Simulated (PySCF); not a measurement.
**Ionisation energy of Lr⁷⁶⁺ by level of theory**

Lr⁷⁶⁺ [Ar] 3d9 [3d3/2^4 3d5/2^5, M_J = 5/2] → Lr⁷⁷⁺ [Ar] 3d8 [3d3/2^4 3d5/2^4, M_J = 4], as a difference of total energies. Computed with PySCF 2.14 in an uncontracted even-tempered set (15 s from 30 bohr⁻², ratio 2.8; 13 p from 39 bohr⁻², ratio 2.8; 8 d from 39 bohr⁻², ratio 2.8; 3 f from 140 bohr⁻², ratio 3), with the two-component X2C-1e Hamiltonian. Correlated levels: [Ne] frozen; the 70 highest virtual spinors dropped. "Screened" scales the spin-orbit matrix elements by Boettger's factors to mimic the two-electron term; Breit and QED terms are absent.

```
                    method  ionisation energy (eV)
           GHF (spin-free)                 10245.1
          GMP2 (spin-free)                 10246.6
 GHF (screened spin-orbit)                 10115.6
GMP2 (screened spin-orbit)                 10117.1
```

Breit and QED terms and the two-electron picture change are absent.

The spin-free rows relax to the high-spin LS determinant and lack the spin-orbit shift.

The labels give the starting determinants; with spin-orbit coupling the two ends relaxed to ⟨J²⟩ = 8.75, ⟨L²⟩ = 6.30, ⟨S²⟩ = 1.05 and ⟨J²⟩ = 20.00, ⟨L²⟩ = 13.69, ⟨S²⟩ = 1.94.

For comparison: 10110 ± 110 eV (theoretical estimate listed by NIST; NIST Atomic Spectra Database, ionization energies).
